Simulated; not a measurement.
Isolated molecules relaxed with PBE0-D4/def2-TZVP; ΔE leaves out vibrations. CBS: MP2 limit from def2 TZ/QZ plus the TZ coupled-cluster correction, frozen cores. DFT in def2-TZVPP. Each species was taken in one conformer, which may not be the lowest.

Reaction (ligand exchange at the Si–S bond): `OCS[SiH3]` + `[SiH3]C1=CN1` → `[SiH3]C1=CN1[SiH3]` + `OCS`

```tsv
level	ΔE (kcal/mol)	difference from CCSD(T)/CBS
B2PLYP	7.6	-1.0
PBE	10.5	1.9
r2SCAN	9.7	1.1
HF/def2-TZVPP	7.2	-1.4
MP2/def2-TZVPP	7.8	-0.8
CCSD/def2-TZVPP	8.1	-0.5
HF/def2-QZVPP	6.8	-1.8
SCS-MP2/def2-QZVPP	7.5	-1.1
HF/CBS(def2)	6.8	-1.8
MP2/CBS(def2)	8.2	-0.4
CCSD(T)/CBS	8.6	0
```

Largest T1 diagnostic among the species: 0.014.

CCSD(T)/CBS has its own doubt, a few kJ/mol and more with outer-core shells, so smaller differences from it don't rank the levels.

Wall times of runs on species here: PBE0-D4/def2-TZVP vibrational analysis (3 runs), 35 s to 3 min each. They ran on 2 threads of Arm Neoverse V1 or Intel Xeon Platinum 8488C. Shared hosts; development build.
